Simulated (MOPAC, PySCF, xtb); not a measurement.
Noncovalent pair: HF (SMILES F) (first 2 atoms) with CHF3 (SMILES FC(F)F); geometry from B3LYP-D3(BJ)/def2-TZVP, rigid monomers moved along the line of their centres of mass till H2···F3 is 2.33 Å.
(charge 0, multiplicity 1):
```xyz
7

F      0.2502     0.2326    -0.1442
H     -0.0247     0.9142     0.4229
F     -0.1889     1.1124     2.7433
C      0.1954    -0.0627     3.3081
F     -0.8445    -0.5459     3.9914
F      1.1892     0.2000     4.1595
H      0.5136    -0.7559     2.5308
```

Interaction energies are E(AB) − E(A) − E(B) at the monomers' geometry in the complex; basis-set methods are counterpoise corrected. Rows marked so take none.

Rows in 6-31G* carry no dispersion term and start afresh at each structure (6-31G* with six Cartesian d functions). The state that PM3, PM6 reach isn't checked.

Codes used: MOPAC for PM3, PM6 (differences of heats of formation); PySCF for 6-31G* rows; xtb for the GFN methods. Values without a source in brackets are computed.

Problem. One of these levels gives -113.3 meV for the interaction energy. Which one is it?
A) PM6
B) HF/6-31G* (no counterpoise)
C) GFN2-xTB
D) PM3

Solution. C, GFN2-xTB. The others give -57.5 (PM3), 25.7 (PM6), -151.4 (HF/6-31G* (no counterpoise))
